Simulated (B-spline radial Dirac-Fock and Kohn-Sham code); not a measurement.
# Subshell cross sections of Fr⁶⁺, photon energy Cu Kα (8047.8 eV)

System: the Fr⁶⁺ ion, [Xe] 4f14 5d10 6s2 6p1.

The run's input, task.json:

```json
{"items": [{
  "Z": 87,
  "q": 6,
  "cfg": [[1, 0, 2], [2, 0, 2], [2, 1, 6], [3, 0, 2], [3, 1, 6], [3, 2, 10], [4, 0, 2], [4, 1, 6], [4, 2, 10], [4, 3, 14], [5, 0, 2], [5, 1, 6], [5, 2, 10], [6, 0, 2], [6, 1, 1]],
  "A": 223,
  "rrms": 5.6951,
  "do": ["binding", "quiet", "photo"],
  "hv": [21.22, 150, 200, 290.0, 400, 590.0, 734.0, 1000, 2000, 3380.0, 8047.8, 21800.0, 23800.0, 79200.0, 80000, 173000.0]
}]}
```

Run with: `python xray_run.py task.json out`

Level of theory: Dirac-Hartree-Slater photoionisation with all multipoles and Dirac-Fock thresholds; a radial finite-basis atomic code. The asymmetry parameter β is from the dipole term alone. Kinetic energies are from the vacuum level. Open shells are spread statistically over j, without multiplet splitting.

The last column is dσ/dΩ = σ/(4π) · [1 + β P₂(cos θ)] at θ = 90° from the polarisation vector of linearly polarised light.

| subshell | electrons | binding (eV) | kinetic (eV) | σ (kb) | β | dσ/dΩ (kb/sr) |
| --- | --- | --- | --- | --- | --- | --- |
| 3s | 2 | 4733.0 | 3314.8 | 7.05 | 1.86 | 0.0393 |
| 3p1/2 | 2 | 4400.6 | 3647.2 | 10.2 | 1.57 | 0.175 |
| 3p3/2 | 4 | 3741.9 | 4305.9 | 19.8 | 1.66 | 0.270 |
| 3d3/2 | 4 | 3210.4 | 4837.4 | 15.9 | 1.31 | 0.440 |
| 3d5/2 | 6 | 3075.2 | 4972.6 | 20.8 | 1.23 | 0.637 |
| 4s | 2 | 1234.7 | 6813.1 | 2.15 | 1.88 | 0.0104 |
| 4p1/2 | 2 | 1087.2 | 6960.6 | 2.71 | 1.67 | 0.0359 |
| 4p3/2 | 4 | 919.2 | 7128.6 | 4.90 | 1.76 | 0.0472 |
| 4d3/2 | 4 | 681.3 | 7366.5 | 3.25 | 1.37 | 0.0813 |
| 4d5/2 | 6 | 650.0 | 7397.8 | 4.22 | 1.24 | 0.128 |
| 4f5/2 | 6 | 336.6 | 7711.2 | 0.589 | 0.86 | 0.0268 |
| 4f7/2 | 8 | 329.2 | 7718.6 | 0.715 | 0.82 | 0.0335 |
| 5s | 2 | 313.6 | 7734.2 | 0.531 | 1.88 | 0.00250 |
| 5p1/2 | 2 | 257.2 | 7790.6 | 0.605 | 1.68 | 0.00773 |
| 5p3/2 | 4 | 221.4 | 7826.4 | 1.06 | 1.77 | 0.00960 |
| 5d3/2 | 4 | 136.7 | 7911.1 | 0.548 | 1.38 | 0.0136 |
| 5d5/2 | 6 | 131.7 | 7916.1 | 0.706 | 1.23 | 0.0215 |
| 6s | 2 | 93.86 | 7953.9 | 0.117 | 1.88 | 0.000550 |
| 6p1/2 | 0.33 | 79.68 | 7968.1 | 0.0206 | 1.68 | 0.000261 |
| 6p3/2 | 0.67 | 72.86 | 7974.9 | 0.0372 | 1.78 | 0.000332 |

Branching ratios of the spin-orbit partners (statistical value in brackets): 3p 1.94 (2.00), 3d 1.30 (1.50), 4p 1.81 (2.00), 4d 1.30 (1.50), 4f 1.21 (1.33), 5p 1.75 (2.00), 5d 1.29 (1.50), 6p 1.81 (2.00).

Values without a named source are computed, but for edge energies of neutral atoms, which are taken from tables.
